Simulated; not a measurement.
A set of 12 reactions (hydrogenolysis), with CCSD(T)/CBS values in kJ/mol:

```json
{"reaction": "`B[SiH](O)[SiH3]` + H₂ → `O[SiH2][SiH3]` + BH₃", "ΔE": "-31.0"}
{"reaction": "`C[S][Zn][CH](C)C` + H₂ → `C[S][ZnH]` + `CCC`", "ΔE": "-52.8"}
{"reaction": "`[SiH3]OC[SiH2]Cl` + H₂ → `CO[SiH3]` + `[SiH3]Cl`", "ΔE": "-28.2"}
{"reaction": "`N[Si](N)(O)[SiH3]` + H₂ → `N[SiH](N)O` + SiH₄", "ΔE": "-29.8"}
{"reaction": "`O[SiH](O)C[SiH](Cl)Cl` + H₂ → `O[SiH](O)C[SiH2]Cl` + HCl", "ΔE": "84.7"}
{"reaction": "`[NH2][GeH2][SiH](N)O` + H₂ → `[NH2][GeH2][SiH2]O` + NH₃", "ΔE": "41.0"}
{"reaction": "`FC(F)[O][ZnH]` + H₂ → `FC[O][ZnH]` + H–F", "ΔE": "-33.3"}
{"reaction": "`C[SiH2][Se]C` + H₂ → `C[SeH]` + `C[SiH3]`", "ΔE": "47.2"}
{"reaction": "`C[SiH2]S[SiH](Cl)Cl` + H₂ → `C[SiH2]S[SiH2]Cl` + HCl", "ΔE": "84.2"}
{"reaction": "`[CH3][GeH]([SiH3])[SH]` + H₂ → `[SiH3][GeH2][SH]` + CH₄", "ΔE": "-30.5"}
{"reaction": "`CC(C)S` + H₂ → `CCS` + CH₄", "ΔE": "-59.6"}
{"reaction": "`CC(C)([SiH3])S` + H₂ → `CC(C)S` + SiH₄", "ΔE": "-33.3"}
```

Program: an electronic-structure code. Geometries: PBE0-D4/def2-TZVP. ΔE: electronic, gas phase. CCSD(T)/CBS is the MP2 limit (def2-TZVPP, def2-QZVPP) plus CCSD(T) − MP2 in def2-TZVPP, frozen cores. This one scheme is used for every species. DFT in def2-TZVPP. B3LYP here is the variant with VWN-RPA as its local correlation; programs differ in this. For Ge, Se outer-core shells are correlated without core-valence functions, which leaves a few kJ/mol of doubt a bond. Scalar relativity is left out up to krypton. One conformer a species, not always the lowest.

**Question.** Give the mean, mean absolute and largest difference (level minus CCSD(T)/CBS, kJ/mol) for: PBE-D4, PBE0-D4, B3LYP-D4, ωB97X-V, PBE, B3LYP, SCS-MP2/def2-TZVPP, CCSD(T)/def2-TZVPP, HF/def2-QZVPP, MP2/def2-QZVPP, SCS-MP2/def2-QZVPP, HF/CBS(def2), MP2/CBS(def2), CCSD/CBS(def2). (Estimate.)

**Answer.** The program gave:
```json
{"level": "PBE-D4", "mean": "4.4", "mean absolute": "6.0", "largest": "17.9"}
{"level": "PBE0-D4", "mean": "0.2", "mean absolute": "4.6", "largest": "10.6"}
{"level": "B3LYP-D4", "mean": "-0.9", "mean absolute": "4.1", "largest": "12.3"}
{"level": "ωB97X-V", "mean": "-2.3", "mean absolute": "4.9", "largest": "15.8"}
{"level": "PBE", "mean": "-2.6", "mean absolute": "8.5", "largest": "13.2"}
{"level": "B3LYP", "mean": "-12.0", "mean absolute": "13.7", "largest": "-23.9"}
{"level": "SCS-MP2/def2-TZVPP", "mean": "-3.2", "mean absolute": "4.2", "largest": "-10.8"}
{"level": "CCSD(T)/def2-TZVPP", "mean": "-2.7", "mean absolute": "3.8", "largest": "-7.5"}
{"level": "HF/def2-QZVPP", "mean": "-25.1", "mean absolute": "26.8", "largest": "-45.2"}
{"level": "MP2/def2-QZVPP", "mean": "5.0", "mean absolute": "5.8", "largest": "9.8"}
{"level": "SCS-MP2/def2-QZVPP", "mean": "-1.8", "mean absolute": "2.8", "largest": "-9.5"}
{"level": "HF/CBS(def2)", "mean": "-25.2", "mean absolute": "26.8", "largest": "-45.2"}
{"level": "MP2/CBS(def2)", "mean": "6.2", "mean absolute": "7.0", "largest": "12.5"}
{"level": "CCSD/CBS(def2)", "mean": "-4.9", "mean absolute": "4.9", "largest": "-7.8"}
```

The largest T1 diagnostic in the set is 0.016, for `FC[O][ZnH]` (customary mark 0.02).

CCSD(T)/CBS is a level of theory with its own doubt, and the functionals carry their triple-zeta basis error, so these figures describe this set and don't rank the functionals.

Wall times of runs on species here (2 to 16 atoms): PBE-D4/def2-TZVPP single point (33 runs), 0.1 to 14 s each on 2 to 4 threads, plus one NVIDIA H100 GPU for 7 of the runs; B3LYP-D4/def2-TZVPP single point (33 runs), 0.1 to 13 s each on 2 to 4 threads, plus one NVIDIA H100 GPU for 7 of the runs; wB97X-V/def2-TZVPP single point (33 runs), 0.15 to 13 s each on 2 to 4 threads, plus one NVIDIA H100 GPU for 7 of the runs; CCSD(T)/def2-TZVPP single point (29 runs), 0.1 s to 8.5 min each on 2 to 4 threads, plus one NVIDIA H100 GPU for 7 of the runs; MP2/def2-QZVPP single point (20 runs), 3.1 to 33 s each on 2 to 4 threads, plus one NVIDIA H100 GPU for 6 of the runs; PBE0-D4/def2-TZVP vibrational analysis (22 runs), 0.15 s to 2.8 min each on 2 to 4 threads, plus one NVIDIA H100 GPU for one of the runs. They ran on various AMD EPYC, Arm Neoverse and Intel Xeon processors (where recorded). Some hosts and some GPUs were shared, so the times are rough. The program was a development build.
